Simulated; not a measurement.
Values are calculated unless marked as measured or tabulated.
Coulomb parameter of the 6d shell of neutral bohrium in the model configuration [Rn] 5f14 6d4 7s2 7p1, as a second difference U = [E(n + 0.25) + E(n - 0.25) - 2 E(n)] / (0.25)^2 with all orbitals relaxed. "Bare": the charge of the atom changes with n. "Screened": the 7p shell takes up the change at fixed total charge, which measures U(6d,6d) + U(7p,7p) - 2 U(6d,7p). Code: a radial shooting solver on a logarithmic mesh with Libxc functionals. Model: scalar-relativistic Kohn-Sham, LDA (Slater exchange, Perdew-Wang correlation), spin-unpolarised, spherical densities, finite nucleus; Fermi nuclear charge, rms radius 5.97 fm (estimated from 0.836 A^(1/3) + 0.57 fm).

| case | configuration | E - E(n) (eV) |
|---|---|---|
| start | [Rn] 5f14 6d4 7s2 7p1 | 0.000 |
| bare +0.25 | [Rn] 5f14 6d4.25 7s2 7p1 | -1.572 |
| bare -0.25 | [Rn] 5f14 6d3.75 7s2 7p1 | 2.063 |
| screened +0.25 | [Rn] 5f14 6d4.25 7s2 7p0.75 | -1.180 |
| screened -0.25 | [Rn] 5f14 6d3.75 7s2 7p1.25 | 1.281 |

U(bare) = 7.855 eV, U(screened by 7p) = 1.621 eV, against the Slater integral F0(6d,6d) = 11.845 eV with frozen orbitals. The step up makes a negative ion, whose loosely bound charge lowers the bare value.

Timing: 5 timed runs behind this needed 0.19 to 0.2 s of wall time each (median 0.2 s), on one thread (processor not recorded).
